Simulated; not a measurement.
Species: AsSi28H36 nanodot (central Si replaced) (charge 0, multiplicity 2).

Level of theory: PBE-D3(BJ)/def2-SVP run with an electronic-structure code.

Input:
```yaml
crystal:
  periodic: [false, false, false]
  atoms:
    - { symbol: As, position_ang: [0.217622, -0.000218, -0.000319] }
    - { symbol: Si, position_ang: [-1.26183, -1.336316, 1.334977] }
    - { symbol: Si, position_ang: [-1.261822, 1.335166, -1.336339] }
    - { symbol: Si, position_ang: [1.326027, -1.589215, -1.588811] }
    - { symbol: Si, position_ang: [1.32537, 1.588697, 1.588455] }
    - { symbol: Si, position_ang: [-2.610102, -2.706046, -0.032279] }
    - { symbol: Si, position_ang: [-2.606916, -0.03191, -2.709462] }
    - { symbol: Si, position_ang: [-2.605818, 0.031706, 2.708505] }
    - { symbol: Si, position_ang: [-2.609168, 2.705467, 0.031589] }
    - { symbol: Si, position_ang: [-0.047354, -2.930947, -2.928145] }
    - { symbol: Si, position_ang: [0.066745, -2.7142, 2.709372] }
    - { symbol: Si, position_ang: [0.067536, 2.71208, -2.71086] }
    - { symbol: Si, position_ang: [-0.046735, 2.931481, 2.928065] }
    - { symbol: Si, position_ang: [2.684499, -2.7706, -0.070201] }
    - { symbol: Si, position_ang: [2.682253, -0.070737, -2.772895] }
    - { symbol: Si, position_ang: [2.681161, 0.069133, 2.771402] }
    - { symbol: Si, position_ang: [2.684939, 2.768344, 0.069723] }
    - { symbol: Si, position_ang: [-4.004383, -1.4678, -1.471332] }
    - { symbol: Si, position_ang: [-4.003392, 1.467729, 1.470852] }
    - { symbol: Si, position_ang: [-1.488509, -4.15815, -1.523194] }
    - { symbol: Si, position_ang: [-1.485646, -1.526006, -4.15865] }
    - { symbol: Si, position_ang: [-1.483149, 1.524415, 4.158143] }
    - { symbol: Si, position_ang: [-1.486668, 4.158134, 1.521471] }
    - { symbol: Si, position_ang: [1.472986, -4.117243, 1.439184] }
    - { symbol: Si, position_ang: [1.471272, -1.44467, 4.114764] }
    - { symbol: Si, position_ang: [1.470432, 1.44119, -4.116499] }
    - { symbol: Si, position_ang: [1.474758, 4.114593, -1.441131] }
    - { symbol: Si, position_ang: [3.934617, -1.423193, 1.424584] }
    - { symbol: Si, position_ang: [3.93525, 1.422384, -1.426269] }
    - { symbol: H, position_ang: [-3.449349, -3.535324, 0.91601] }
    - { symbol: H, position_ang: [-3.444272, 0.916383, -3.540674] }
    - { symbol: H, position_ang: [-3.443215, -0.916384, 3.539938] }
    - { symbol: H, position_ang: [-3.448752, 3.534962, -0.916288] }
    - { symbol: H, position_ang: [0.668513, -3.876162, -3.871431] }
    - { symbol: H, position_ang: [-0.894963, -3.539674, 3.533742] }
    - { symbol: H, position_ang: [-0.893606, 3.538459, -3.535019] }
    - { symbol: H, position_ang: [0.669091, 3.876739, 3.871316] }
    - { symbol: H, position_ang: [3.673693, -3.628495, -0.82597] }
    - { symbol: H, position_ang: [3.669595, -0.826541, -3.632923] }
    - { symbol: H, position_ang: [3.668438, 0.824237, 3.632003] }
    - { symbol: H, position_ang: [3.673533, 3.627092, 0.825243] }
    - { symbol: H, position_ang: [-4.636589, -2.438145, -2.440767] }
    - { symbol: H, position_ang: [-5.105207, -0.743007, -0.749138] }
    - { symbol: H, position_ang: [-5.104016, 0.742732, 0.748493] }
    - { symbol: H, position_ang: [-4.635849, 2.437976, 2.440264] }
    - { symbol: H, position_ang: [-2.565609, -4.779456, -2.382153] }
    - { symbol: H, position_ang: [-0.772538, -5.272163, -0.809515] }
    - { symbol: H, position_ang: [-2.563592, -2.384176, -4.779588] }
    - { symbol: H, position_ang: [-0.767599, -0.815178, -5.273154] }
    - { symbol: H, position_ang: [-2.5604, 2.380276, 4.783453] }
    - { symbol: H, position_ang: [-0.762334, 0.811598, 5.269539] }
    - { symbol: H, position_ang: [-2.563383, 4.782614, 2.378623] }
    - { symbol: H, position_ang: [-0.768744, 5.270051, 0.806535] }
    - { symbol: H, position_ang: [0.696131, -5.217267, 0.769829] }
    - { symbol: H, position_ang: [2.464855, -4.752203, 2.384981] }
    - { symbol: H, position_ang: [0.693485, -0.778956, 5.216312] }
    - { symbol: H, position_ang: [2.465239, -2.389687, 4.747646] }
    - { symbol: H, position_ang: [0.690739, 0.774005, -5.21584] }
    - { symbol: H, position_ang: [2.462925, 2.385829, -4.75222] }
    - { symbol: H, position_ang: [0.698549, 5.21568, -0.772782] }
    - { symbol: H, position_ang: [2.467612, 4.748105, -2.386906] }
    - { symbol: H, position_ang: [4.517416, -2.41057, 2.411964] }
    - { symbol: H, position_ang: [5.092686, -0.744567, 0.747241] }
    - { symbol: H, position_ang: [5.095054, 0.74429, -0.751376] }
    - { symbol: H, position_ang: [4.515687, 2.411125, -2.413661] }
basis:
  gaussian: { orbitals: def2-svp }
hamiltonian:
  xc: pbe
  dispersion: d3bj
output:
  orbitals: { seedname: orb }
  forces: true
scf:
  lower_state_search: light
magnetization:
  spin_polarized: true
  initial_magnetization: 1
```

Output:

```
Functional definition: PBE
7939 factors; their error is unknown
mean field evaluation 1: about -281803.3858 eV, gradient 3.0e1 eV
mean field evaluation 2: about -281791.6689 eV, gradient 5.5e1 eV
mean field evaluation 4: about -281810.5709 eV, gradient 3.6e0 eV
mean field evaluation 8: about -281810.6354 eV, gradient 8.0e-1 eV
mean field evaluation 16: about -281809.7482 eV, gradient 3.6e-3 eV
mean field evaluation 32: about -281808.8671 eV, gradient 1.5e0 eV
mean field -281809.74818575 eV, -10356.3172283182 hartree, gradient 1.8e-5 eV, S^2 0.752847; 4 other end points of the search recorded, 0 dependent functions left out
reference -281809.74828353 eV, -10356.3172319117 hartree; 231, 230 occupied and 485, 486 virtual orbitals, 7939 factors
Total energy: -281815.01112441 eV, -10356.5106377468 hartree
Atom 0 at     0.217622    -0.000218    -0.000319 Å, force    -0.005053    -0.002083    -0.001936 eV/Å
Atom 1 at    -1.261830    -1.336316     1.334977 Å, force     0.004469     0.002572    -0.000099 eV/Å
Atom 2 at    -1.261822     1.335166    -1.336339 Å, force     0.004212    -0.000112     0.002570 eV/Å
Atom 3 at     1.326027    -1.589215    -1.588811 Å, force     0.001201     0.001224     0.001554 eV/Å
Atom 4 at     1.325370     1.588697     1.588455 Å, force     0.001911    -0.002087    -0.001489 eV/Å
Atom 5 at    -2.610102    -2.706046    -0.032279 Å, force    -0.001951    -0.000903    -0.002694 eV/Å
Atom 6 at    -2.606916    -0.031910    -2.709462 Å, force    -0.001613    -0.002670    -0.001480 eV/Å
Atom 7 at    -2.605818     0.031706     2.708505 Å, force    -0.000925     0.001055     0.002293 eV/Å
Atom 8 at    -2.609168     2.705467     0.031589 Å, force    -0.000798     0.002907     0.001098 eV/Å
Atom 9 at    -0.047354    -2.930947    -2.928145 Å, force    -0.002199    -0.000019    -0.000252 eV/Å
Atom 10 at     0.066745    -2.714200     2.709372 Å, force     0.001458    -0.000206     0.001496 eV/Å
Atom 11 at     0.067536     2.712080    -2.710860 Å, force     0.001137     0.001993    -0.000805 eV/Å
Atom 12 at    -0.046735     2.931481     2.928065 Å, force    -0.002776    -0.000708    -0.000797 eV/Å
Atom 13 at     2.684499    -2.770600    -0.070201 Å, force     0.000945     0.001323    -0.000780 eV/Å
Atom 14 at     2.682253    -0.070737    -2.772895 Å, force     0.000890    -0.000341     0.001716 eV/Å
Atom 15 at     2.681161     0.069133     2.771402 Å, force     0.001433    -0.000740     0.001264 eV/Å
Atom 16 at     2.684939     2.768344     0.069723 Å, force     0.001330     0.000914    -0.001278 eV/Å
Atom 17 at    -4.004383    -1.467800    -1.471332 Å, force     0.001110    -0.001070    -0.000554 eV/Å
Atom 18 at    -4.003392     1.467729     1.470852 Å, force     0.000420     0.000458     0.000905 eV/Å
Atom 19 at    -1.488509    -4.158150    -1.523194 Å, force    -0.000692     0.001154     0.000862 eV/Å
Atom 20 at    -1.485646    -1.526006    -4.158650 Å, force    -0.000632     0.000817     0.001219 eV/Å
Atom 21 at    -1.483149     1.524415     4.158143 Å, force    -0.002028    -0.001306    -0.001171 eV/Å
Atom 22 at    -1.486668     4.158134     1.521471 Å, force    -0.001838    -0.001309    -0.001225 eV/Å
Atom 23 at     1.472986    -4.117243     1.439184 Å, force     0.001809    -0.000842     0.001401 eV/Å
Atom 24 at     1.471272    -1.444670     4.114764 Å, force     0.001728    -0.000733     0.000528 eV/Å
Atom 25 at     1.470432     1.441190    -4.116499 Å, force     0.001756     0.001431    -0.001437 eV/Å
Atom 26 at     1.474758     4.114593    -1.441131 Å, force     0.001639     0.001146    -0.000747 eV/Å
Atom 27 at     3.934617    -1.423193     1.424584 Å, force     0.000259     0.000110    -0.001253 eV/Å
Atom 28 at     3.935250     1.422384    -1.426269 Å, force     0.000165    -0.001411     0.000299 eV/Å
Atom 29 at    -3.449349    -3.535324     0.916010 Å, force     0.000286    -0.000092    -0.000477 eV/Å
Atom 30 at    -3.444272     0.916383    -3.540674 Å, force     0.000619    -0.000398     0.000218 eV/Å
Atom 31 at    -3.443215    -0.916384     3.539938 Å, force     0.000557     0.000555     0.000039 eV/Å
Atom 32 at    -3.448752     3.534962    -0.916288 Å, force     0.000887    -0.000201     0.000513 eV/Å
Atom 33 at     0.668513    -3.876162    -3.871431 Å, force    -0.000320    -0.000620    -0.000612 eV/Å
Atom 34 at    -0.894963    -3.539674     3.533742 Å, force    -0.000270     0.000029    -0.000575 eV/Å
Atom 35 at    -0.893606     3.538459    -3.535019 Å, force    -0.000214    -0.000746     0.000165 eV/Å
Atom 36 at     0.669091     3.876739     3.871316 Å, force     0.000028     0.000497     0.000560 eV/Å
Atom 37 at     3.673693    -3.628495    -0.825970 Å, force    -0.000726    -0.000470    -0.000735 eV/Å
Atom 38 at     3.669595    -0.826541    -3.632923 Å, force    -0.000725    -0.000440     0.000017 eV/Å
Atom 39 at     3.668438     0.824237     3.632003 Å, force     0.000368     0.001369     0.000481 eV/Å
Atom 40 at     3.673533     3.627092     0.825243 Å, force     0.000315     0.000079     0.001018 eV/Å
Atom 41 at    -4.636589    -2.438145    -2.440767 Å, force    -0.000757    -0.000199    -0.000225 eV/Å
Atom 42 at    -5.105207    -0.743007    -0.749138 Å, force    -0.001763     0.000332     0.000449 eV/Å
Atom 43 at    -5.104016     0.742732     0.748493 Å, force    -0.001620     0.000054     0.000069 eV/Å
Atom 44 at    -4.635849     2.437976     2.440264 Å, force    -0.000204     0.000121     0.000021 eV/Å
Atom 45 at    -2.565609    -4.779456    -2.382153 Å, force     0.000281    -0.000518     0.000409 eV/Å
Atom 46 at    -0.772538    -5.272163    -0.809515 Å, force     0.000796     0.000318    -0.000066 eV/Å
Atom 47 at    -2.563592    -2.384176    -4.779588 Å, force     0.000290     0.000425    -0.000471 eV/Å
Atom 48 at    -0.767599    -0.815178    -5.273154 Å, force     0.000660    -0.000005     0.000547 eV/Å
Atom 49 at    -2.560400     2.380276     4.783453 Å, force     0.000206     0.000031    -0.000533 eV/Å
Atom 50 at    -0.762334     0.811598     5.269539 Å, force     0.000909    -0.000069     0.000142 eV/Å
Atom 51 at    -2.563383     4.782614     2.378623 Å, force     0.000212    -0.000590     0.000078 eV/Å
Atom 52 at    -0.768744     5.270051     0.806535 Å, force     0.000919     0.000002    -0.000224 eV/Å
Atom 53 at     0.696131    -5.217267     0.769829 Å, force    -0.000890    -0.000289     0.000017 eV/Å
Atom 54 at     2.464855    -4.752203     2.384981 Å, force    -0.000252    -0.000129     0.000045 eV/Å
Atom 55 at     0.693485    -0.778956     5.216312 Å, force    -0.001239    -0.000436     0.000507 eV/Å
Atom 56 at     2.465239    -2.389687     4.747646 Å, force    -0.000680    -0.000221     0.000051 eV/Å
Atom 57 at     0.690739     0.774005    -5.215840 Å, force    -0.000601    -0.000032    -0.000369 eV/Å
Atom 58 at     2.462925     2.385829    -4.752220 Å, force    -0.000382    -0.000069    -0.000179 eV/Å
Atom 59 at     0.698549     5.215680    -0.772782 Å, force    -0.001045     0.000526    -0.000500 eV/Å
Atom 60 at     2.467612     4.748105    -2.386906 Å, force    -0.000880     0.000035    -0.000078 eV/Å
Atom 61 at     4.517416    -2.410570     2.411964 Å, force     0.000594    -0.000285     0.000224 eV/Å
Atom 62 at     5.092686    -0.744567     0.747241 Å, force    -0.001739     0.000298     0.000170 eV/Å
Atom 63 at     5.095054     0.744290    -0.751376 Å, force    -0.001842     0.000020     0.000556 eV/Å
Atom 64 at     4.515687     2.411125    -2.413661 Å, force     0.000855     0.000555    -0.000460 eV/Å
Dipole moment:    -0.101000    -0.000308    -0.000108 e Å
```
